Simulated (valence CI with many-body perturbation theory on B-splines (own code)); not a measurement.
## E1 line list for Db⁺

Level of theory: valence CI with perturbative core correlation (CI+MBPT): four valence electrons over a frozen Dirac-Fock core [Rn] 5f14, a basis of 9 s, 9 p, 10 d, 8 f, 5 g, 3 h, 1 i functions for each j, with the one-electron correlation potential Σ1 (screened to all orders), the two-electron term Σ2, the three-electron term Σ3, Breit, model QED; selected single and double excitations, second order for the rest, scaled by the run's own slope (own B-spline code, finite nucleus).

With an open or low-lying d shell, typical errors are a few hundred cm⁻¹, and configurations can be misplaced against each other by 1,000 to 3,000. Among the levels kept, up to 340 cm⁻¹ of a level comes from second order outside the variational space, and about a tenth of that is noise between levels of different J, which matters for small intervals.

Lines 101 to 150 of 171 in falling wavelength, among levels below 5.855 eV, chosen from the strongest by gf and those to the six lowest levels. Wavelengths and rates use the calculated energies, so an error of 400 cm⁻¹ moves a line at 3483 Å by 1.4 % and its rate by three times that or more. Electric multipoles are in the length gauge, E1 and E2 with the static RPA response of the core. Weak lines are less certain than strong ones. Lines between different terms over intervals too small for the method are left out, as are lines whose strength nearly cancels. The highest levels of a list are the least certain.

Names give the largest LS component (configuration and term), which can be under half, so a name can repeat, a term be missing and a line seem to break the LS rules; names also repeat where a configuration has a term twice. Letters in brackets count levels of one name in rising energy.

```csv
λ vac (Å),Upper,Lower,A (s⁻¹),S (a.u.) with core polarisation,S without
3483,6d²7s7p ⁵F°_1,6d²7s² ³P_2,5.94e+06,3.72e-01,4.45e-01
3483,6d7s²7p ³D°_2 [b],6d³7s ⁵F_3,8.18e+06,8.53e-01,1.07e+00
3470,6d²7s7p ⁵D°_2 [b],6d²7s² ¹D_2,2.87e+06,2.96e-01,3.65e-01
3459,6d²7s7p ⁵F°_2,6d²7s² ³P_2,2.05e+07,2.09e+00,2.58e+00
3437,6d7s²7p ³D°_1,6d²7s² ³F_2,8.83e+06,5.31e-01,7.12e-01
3432,6d²7s7p ⁵G°_3 [b],6d²7s² ³F_3,1.76e+06,2.46e-01,3.38e-01
3401,6d²7s7p ⁵D°_2 [a],6d³7s ⁵F_3,2.21e+05,2.15e-02,4.42e-02
3346,6d²7s7p ⁵G°_2,6d²7s² ³F_2,8.01e+06,7.41e-01,9.90e-01
3335,6d²7s7p ⁵D°_4,6d³7s ⁵F_3,3.53e+06,5.81e-01,7.61e-01
3322,6d²7s7p ⁵F°_2,6d²7s² ³F_3,7.41e+04,6.71e-03,4.81e-03
3315,6d²7s7p ⁵D°_0,6d³7s ⁵F_1,2.65e+07,4.76e-01,6.25e-01
3303,6d²7s7p ⁵D°_1,6d³7s ⁵F_2,8.48e+06,4.52e-01,6.12e-01
3285,6d²7s7p ⁵G°_3 [a],6d²7s² ³F_2,1.02e+07,1.25e+00,1.63e+00
3280,6d²7s7p ³G°_3,6d³7s ⁵F_3,1.31e+07,1.60e+00,1.98e+00
3224,6d²7s7p ⁵D°_2 [b],6d³7s ⁵F_3,1.63e+07,1.35e+00,1.65e+00
3188,6d7s²7p ³F°_3,6d³7s ⁵F_2,3.44e+06,3.85e-01,4.97e-01
3161,6d7s²7p ³F°_3,6d²7s² ³F_4,4.60e+06,5.02e-01,7.05e-01
3147,6d²7s7p ⁵D°_0,6d²7s² ³P_1,4.35e+07,6.69e-01,8.55e-01
3144,6d²7s7p ⁵F°_1,6d²7s² ³P_0,9.33e+05,4.29e-02,4.65e-02
3127,6d²7s7p ⁵G°_4,6d²7s² ³F_3,1.58e+07,2.14e+00,2.79e+00
3120,6d²7s7p ⁵P°_1,6d³7s ⁵F_2,2.16e+07,9.70e-01,1.24e+00
3098,6d²7s7p ⁵D°_1,6d³7s ⁵F_1,2.49e+07,1.10e+00,1.36e+00
3076,6d²7s7p ⁵D°_2 [a],6d³7s ⁵F_2,3.38e+07,2.43e+00,2.94e+00
3036,6d7s²7p ³P°_1,6d³7s ⁵F_2,2.91e+07,1.20e+00,1.37e+00
2998,6d²7s7p ⁵D°_4,6d²7s² ³F_4,1.03e+06,1.23e-01,1.71e-01
2996,6d²7s7p ⁵G°_5,6d²7s² ³F_4,2.80e+07,4.08e+00,5.26e+00
2977,6d²7s7p ³G°_3,6d³7s ⁵F_2,1.04e+06,9.48e-02,1.16e-01
2957,6d7s²7p ³D°_2 [b],6d³7s ⁵F_1,4.42e+06,2.82e-01,3.56e-01
2953,6d²7s7p ³G°_3,6d²7s² ³F_4,3.39e+07,3.02e+00,3.71e+00
2951,6d²7s7p ⁵D°_1,6d²7s² ³P_1,2.20e+07,8.37e-01,1.07e+00
2937,6d²7s7p ⁵P°_1,6d³7s ⁵F_1,1.69e+07,6.32e-01,8.31e-01
2931,6d²7s7p ⁵D°_2 [b],6d³7s ⁵F_2,1.11e+06,6.90e-02,1.06e-01
2921,6d²7s7p ⁵D°_1,6d²7s² ³P_2,9.74e+06,3.60e-01,4.53e-01
2912,6d7s²7p ³D°_2 [a],6d²7s² ³F_2,1.84e+06,1.12e-01,1.50e-01
2899,6d7s²7p ³P°_0,6d³7s ⁵F_1,2.91e+07,3.50e-01,3.83e-01
2898,6d²7s7p ⁵D°_2 [a],6d³7s ⁵F_1,3.96e+04,2.38e-03,3.54e-03
2863,6d7s²7p ³P°_1,6d³7s ⁵F_1,1.70e+07,5.92e-01,6.63e-01
2831,6d7s²7p ³F°_3,6d²7s² ³P_2,1.49e+06,1.17e-01,1.45e-01
2823,6d7s²7p ³D°_2 [b],6d²7s² ³P_1,3.23e+06,1.79e-01,2.02e-01
2804,6d²7s7p ⁵P°_1,6d²7s² ³P_1,1.00e+07,3.28e-01,4.31e-01
2795,6d7s²7p ³D°_2 [b],6d²7s² ³P_2,5.13e+06,2.76e-01,3.21e-01
2777,6d²7s7p ⁵P°_1,6d²7s² ³P_2,2.27e+07,7.20e-01,9.20e-01
2769,6d7s²7p ³P°_0,6d²7s² ³P_1,1.33e+07,1.40e-01,1.43e-01
2769,6d²7s7p ⁵D°_2 [b],6d³7s ⁵F_1,2.50e+03,1.31e-04,1.00e-04
2769,6d²7s7p ⁵D°_2 [a],6d²7s² ³P_1,1.78e+07,9.34e-01,1.13e+00
2742,6d²7s7p ⁵D°_2 [a],6d²7s² ³P_2,2.09e+06,1.06e-01,1.45e-01
2739,6d7s²7p ³F°_3,6d²7s² ³F_3,3.29e+07,2.34e+00,3.02e+00
2736,6d7s²7p ³P°_1,6d²7s² ³P_1,1.03e+07,3.12e-01,3.53e-01
2713,6d²7s7p ⁵G°_3 [b],6d²7s² ³F_2,1.22e+06,8.45e-02,1.15e-01
2711,6d7s²7p ³P°_1,6d²7s² ³P_2,1.52e+07,4.48e-01,4.89e-01
```

Run time: the calculation behind this took 9.7 min of wall time on one thread of Intel Xeon at 2.3 GHz. The host was shared with other jobs, which can slow a run.
